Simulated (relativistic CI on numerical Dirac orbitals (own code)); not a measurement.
# Th89+: computed level list

Calculated at this level of theory: Dirac equation for one electron, model QED (radiative potential, 1s self-energy scaled to tabulated hydrogen-like ionisation energies) (own radial code, finite nucleus).

Configuration list: 1s, 2s, 2p, 3s, 3p, 3d, 4s, 4p, 4d, 4f, 5s, 5p, 5d, 5f, 5g, 6s, 6p, 6d. Levels of other configurations are missing.

The lowest level is 1s ²S1/2, with 100 % of that term; Hund's rules for 1s give ²S with J = 1/2, in agreement.

| No. | Configuration | Term | J | E (Ry) | % | Landé g | Lifetime (s) |
| --- | --- | --- | --- | --- | --- | --- | --- |
| 1 | 1s | ²S | 1/2 | 0.00 | 100 | 1.676 |  |
| 2 | 2p | ²P° | 1/2 | 6822.07 | 100 | 0.581 | 2.32e-17 |
| 3 | 2s | ²S | 1/2 | 6826.81 | 100 | 1.918 |  |
| 4 | 2p | ²P° | 3/2 | 7123.72 | 100 | 1.275 | 2.74e-17 |
| 5 | 3p | ²P° | 1/2 | 8181.58 | 100 | 0.630 | 8.48e-17 |
| 6 | 3s | ²S | 1/2 | 8182.99 | 100 | 1.966 | 1.02e-15 |
| 7 | 3d | ²D | 3/2 | 8271.36 | 100 | 0.773 | 1.91e-16 |
| 8 | 3p | ²P° | 3/2 | 8271.57 | 100 | 1.308 | 8.63e-17 |
| 9 | 3d | ²D | 5/2 | 8294.72 | 100 | 1.176 | 2.26e-16 |
| 10 | 4p | ²P° | 1/2 | 8643.95 | 100 | 0.646 | 2.07e-16 |
| 11 | 4s | ²S | 1/2 | 8644.53 | 100 | 1.982 | 1.60e-15 |
| 12 | 4d | ²D | 3/2 | 8681.38 | 100 | 0.785 | 4.31e-16 |
| 13 | 4p | ²P° | 3/2 | 8681.46 | 100 | 1.319 | 1.99e-16 |
| 14 | 4f | ²F° | 5/2 | 8691.30 | 100 | 0.843 | 1.02e-15 |
| 15 | 4d | ²D | 5/2 | 8691.32 | 100 | 1.186 | 5.15e-16 |
| 16 | 4f | ²F° | 7/2 | 8696.02 | 100 | 1.129 | 1.07e-15 |
| 17 | 5p | ²P° | 1/2 | 8852.44 | 100 | 0.653 | 4.10e-16 |
| 18 | 5s | ²S | 1/2 | 8852.73 | 100 | 1.990 | 2.62e-15 |
| 19 | 5d | ²D | 3/2 | 8871.38 | 100 | 0.790 | 8.19e-16 |
| 20 | 5p | ²P° | 3/2 | 8871.42 | 100 | 1.325 | 3.83e-16 |
| 21 | 5f | ²F° | 5/2 | 8876.46 | 100 | 0.848 | 1.93e-15 |
| 22 | 5d | ²D | 5/2 | 8876.47 | 100 | 1.191 | 9.81e-16 |
| 23 | 5g | ²G | 7/2 | 8878.88 | 100 | 0.880 | 3.43e-15 |
| 24 | 5f | ²F° | 7/2 | 8878.89 | 100 | 1.134 | 2.04e-15 |
| 25 | 5g | ²G | 9/2 | 8880.31 | 100 | 1.103 | 3.51e-15 |
| 26 | 6p | ²P° | 1/2 | 8963.47 | 100 | 0.657 | 7.15e-16 |
| 27 | 6s | ²S | 1/2 | 8963.64 | 100 | 1.994 | 4.14e-15 |
| 28 | 6d | ²D | 3/2 | 8974.32 | 100 | 0.793 | 1.39e-15 |
| 29 | 6p | ²P° | 3/2 | 8974.35 | 100 | 1.328 | 6.57e-16 |
| 30 | 6d | ²D | 5/2 | 8977.27 | 100 | 1.194 | 1.67e-15 |

Energies count from the lowest computed level; ° marks odd parity; lifetimes are radiative, by E1, M1, E2, M2 decay to levels of this space only; some are left blank where a channel outside the calculation adds to the decay or the decay crosses a small, uncertain gap.

Timing: a run of the calculation behind this needed 2 s of wall time on one thread (processor not recorded).
